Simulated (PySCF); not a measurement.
# Substituent effects on chemical shifts

Parent skeleton `[PH2:1][Si:2]1([PH2:3])[CH2:4][CH2:5][CH2:6]1`; one hydrogen on atom 4 is replaced by X. Hydrogens on one atom are averaged.

PySCF 2.14.0 with density-fitted response routines calculation with coordinates at the GFN2-xTB level and NMR shieldings at PBE0/pcSseg-1/GIAO; one averaged value for each set of equivalent atoms, non-relativistic Hamiltonian, isolated molecule, one computed conformer.

References, each an isolated molecule treated in the same way: $^{31}$P vs H3PO4; $^{29}$Si, $^{13}$C, $^{1}$H vs TMS.

Parent (X = H): P1 -274.3, Si2 26.9, P3 -274.3, C4 25.8, C5 19.3, C6 25.8, H(P1) 1.38, H(P3) 1.38, H(C4) 1.77 ppm. Effects are Δδ = δ(X) − δ(H), positive for deshielding.

**Question.** Give Δδ (ppm) for X = CH2CN, F, NMe2, CH3, CHCl2, CH2SiH3, N=CH2, NHCH3.

**Answer.** 
```csv
X,SMILES,P1,Si2,P3,C4,C5,C6,H(P1),H(P3),H(C4)
CH2CN,N#CC[C@@H]1CC[Si]1(P)P,+18.0,+1.5,-17.9,+12.6,+8.6,-9.5,+0.41,+0.10,+0.27
F,F[C@@H]1CC[Si]1(P)P,-14.3,-0.1,-24.1,+71.6,+12.9,-12.9,-0.03,+0.20,+3.48
NMe2,CN(C)[C@H]1CC[Si]1(P)P,-1.1,-11.3,+19.7,+45.2,+9.8,-9.4,-0.07,+0.48,+1.51
CH3,C[C@H]1CC[Si]1(P)P,-17.4,+2.0,-3.2,+10.5,+10.5,-4.4,-0.16,-0.06,+0.20
CHCl2,P[Si]1(P)CC[C@@H]1C(Cl)Cl,+9.1,+1.5,+3.3,+21.2,+4.8,+1.0,+0.17,+0.09,+0.52
CH2SiH3,[SiH3]C[C@H]1CC[Si]1(P)P,-19.3,-2.5,+11.3,+13.0,+14.0,-7.2,-0.18,+0.02,-0.02
N=CH2,C=N[C@@H]1CC[Si]1(P)P,-6.6,+1.4,-25.9,+43.7,+10.5,-5.6,+0.01,+0.34,+2.01
NHCH3,CN[C@H]1CC[Si]1(P)P,-42.7,-5.2,-13.1,+34.8,+8.7,-9.3,+0.36,+0.00,+1.04
```

**Question.** Which position responds most, and to which substituents?

**Answer.** C4: from +10.5 ppm with CH3 to +71.6 ppm with F.

Experimental scales use liquid or dissolved standards, which lie at an offset from isolated H3PO4.

Run times: 9 timed runs behind this (PBE0/pcSseg-1 NMR shielding; inputs of 16 to 24 atoms) took 46 s to 2.1 min of wall time each (median 99 s), on one thread of Arm Neoverse N1. The hosts were shared with other jobs, which can slow a run.
